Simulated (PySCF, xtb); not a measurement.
Al(All)(Me)(OH) (C₄H₉AlO), SMILES C=C[CH2][Al]([CH3])[OH]. One conformer was computed; it need not be the lowest.

Harmonic wavenumbers (cm⁻¹) from xtb 6.7.1 with GFN2-xTB at its own minimum, in rising order: 34, 54, 63, 96, 150, 182, 215, 396, 411, 478, 479, 536, 584, 623, 635, 683, 859, 894, 947, 1010, 1018, 1083, 1172, 1289, 1298, 1409, 1443, 1453, 1458, 1690, 2892, 2905, 2946, 2956, 2977, 3029, 3090, 3117, 3769.

Q: What does PySCF with PBE-D3(BJ)/def2-SVP give at its own minimum? (Estimate from the structure and the level; the computed values follow.)

A: 66, 87, 130, 160, 187, 200, 276, 320, 413, 504, 565, 610, 636, 663, 689, 711, 828, 840, 908, 918, 971, 999, 1159, 1166, 1263, 1358, 1380, 1380, 1395, 1589, 2966, 3027, 3058, 3067, 3071, 3072, 3131, 3177, 3812. Paired by order, the mean absolute difference is 59 cm⁻¹ and the zero-point energies are 71.9 and 72.6 kcal/mol.
